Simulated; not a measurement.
C2H6ClO2Y (`C[O][Y]([Cl])[O]C`). Charge 0, multiplicity 1. Y: def2 effective core potential.

```xyz
12

C    -0.8555   -2.6251    0.9507
O    -0.2155   -1.7184    0.1168
Y     0.6812   -0.3362   -1.0238
Cl    2.0523   -0.9982   -3.0037
O     0.4673    1.5904   -0.5159
C     0.2852    2.9043   -0.1064
H    -0.1985   -3.4694    1.1934
H    -1.7548   -3.0322    0.4724
H    -1.1617   -2.1538    1.8931
H    -0.1169    2.9527    0.9134
H     1.2325    3.4572   -0.1222
H    -0.4155    3.4287   -0.7677
```

Question: List the harmonic frequencies (cm⁻¹, unscaled) at PBE0-D4/def2-TZVP. (Estimate.)

Answer: the program gave: 26, 36, 37, 56, 65, 131, 158, 183, 192, 331, 465, 488, 1180, 1182, 1182, 1182, 1190, 1218, 1476, 1478, 1491, 1491, 1492, 1493, 2993, 2995, 3054, 3055, 3057, 3057.

Question: Is this a minimum?

Answer: Yes, all 30 modes are real.

Question: Give the ideal-gas thermochemistry at 298.15 K and 1 bar (rigid rotor, harmonic oscillator; point group Cs, symmetry number 1).

Answer: Zero-point energy 217.9 kJ/mol; H(298) − E = 248.1 kJ/mol; entropy 461.8 J/(mol·K), of which translation 174.1, rotation 124.8, vibration 162.9; G(298) − E = 110.4 kJ/mol. Modes under 100 cm⁻¹ are hindered rotations or soft bends, so the harmonic entropy is rough.

Question: And at 400, 500, 600, 800 and 1000 K?

Answer: 
```
T (K)  H − E (kJ/mol)  S (J/mol/K)  G − E (kJ/mol)
  400           262.3        502.5            61.2
  500           277.8        537.2             9.2
  600           294.9        568.3           -46.1
  800           332.8        622.7          -165.3
 1000           374.8        669.5          -294.7
```

Wall times of runs on this molecule (12 atoms): PBE0-D4/def2-TZVP relaxation, 57 s; PBE0-D4/def2-TZVP vibrational analysis, 92 s. They ran on one NVIDIA H100 GPU, with 2 threads (processor not recorded). Some GPUs were shared with other jobs. The program was a development build.
